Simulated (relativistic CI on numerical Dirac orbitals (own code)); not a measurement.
Radial Dirac CI calculation of Rg+.

Command:

```sh
python run_levels.py task.json out
```

Input:

```
atom Rg  Z=111  charge=1  electrons=110
nucleus A=282  rms_radius_fm=6.0522
hamiltonian dirac-coulomb  breit=on  qed=on  c_scale=1
orbitals kli  potential=per-configuration
slater_scale 0.5
correlation none
mixing on
grid step=0.0125 r_max=161.8
scf mixing=0.4 start=green max_iterations=150 tolerance=2e-08 node_fill=0.05
configurations
  [Rn] 5f14 6d9 7s
  [Rn] 5f14 6d8 7s2
end
```

Output:

```
SCF 1: [Rn] 5f14 6d9 7s
 iter      energy (Ha)   residual   last orbital (Ha)
    1    -46119.633455   3.07e+00     -1.40189
    2    -46164.167586   1.39e+00     -0.82348
    3    -46169.133583   5.81e-01     -0.77137
    4    -46170.244523   1.08e-01     -0.80867
    5    -46170.267631   2.87e-02     -0.79872
    6    -46170.275703   3.36e-03     -0.79811
    7    -46170.276914   6.74e-04     -0.79993
    8    -46170.276908   2.01e-04     -0.79983
    9    -46170.276914   3.84e-05     -0.79975
   10    -46170.276909   1.89e-06     -0.79975
   11    -46170.276909   3.92e-07     -0.79975
   12    -46170.276909   1.31e-07     -0.79975
   13    -46170.276909   4.29e-09     -0.79975
SCF 2: [Rn] 5f14 6d8 7s2
 iter      energy (Ha)   residual   last orbital (Ha)
    1    -46120.622649   3.06e+00     -1.40189
    2    -46164.165505   1.39e+00     -0.83713
    3    -46169.135876   5.86e-01     -0.80206
    4    -46170.209973   1.75e-01     -0.84203
    5    -46170.283079   2.88e-02     -0.84316
    6    -46170.290648   3.20e-03     -0.84311
    7    -46170.291463   7.05e-04     -0.84468
    8    -46170.291571   4.29e-04     -0.84484
    9    -46170.291554   4.38e-05     -0.84476
   10    -46170.291547   3.50e-06     -0.84476
   11    -46170.291547   3.89e-07     -0.84476
   12    -46170.291547   1.22e-08     -0.84476
orbital energies (Ha): 5f5/2 -2.9633  5f7/2 -2.7528  6s -5.1393  6p1/2 -3.7911  6p3/2 -2.3290  6d3/2 -0.8394  6d5/2 -0.7315  7s -0.7998
configuration averages (Ha): Dirac-Coulomb, Breit, QED
  6d9 7s                      -46170.276909   76.868417   55.065299
  6d8 7s2                     -46170.291547   76.869849   55.067783
levels: no., configuration, term, J, E (cm-1), weight
   1 6d8 7s2                3F   4                0.0  0.89
   2 6d8 7s2                1D   2             2427.0  0.49
   3 6d9 7s                 3D   3            11348.7  1.00
   4 6d8 7s2                3P   0            11402.2  0.57
   5 6d9 7s                 3D   2            15219.8  0.52
   6 6d8 7s2                3F   3            18641.9  1.00
   7 6d8 7s2                3P   2            22538.5  0.48
   8 6d8 7s2                3P   1            24470.4  1.00
   9 6d8 7s2                1G   4            25288.6  0.89
  10 6d9 7s                 3D   1            30898.2  1.00
  11 6d9 7s                 1D   2            33544.9  0.46
  12 6d8 7s2                3F   2            42305.7  0.43
  13 6d8 7s2                1S   0            51895.1  0.57
lowest total energy -46038.438036 Ha
end: converged
```

Against the reference input this run has: Slater scale 0.5. The reference run ends at -46038.453241 Ha with Breit and QED terms.

With so few configurations and no correlation the model can put configurations in the wrong order. Terms and fine structure of an open d or f shell near neutrality can be off by tens of per cent either way.

Run time about 0.4 s of CPU on one thread of Neoverse-V1 (shared host).
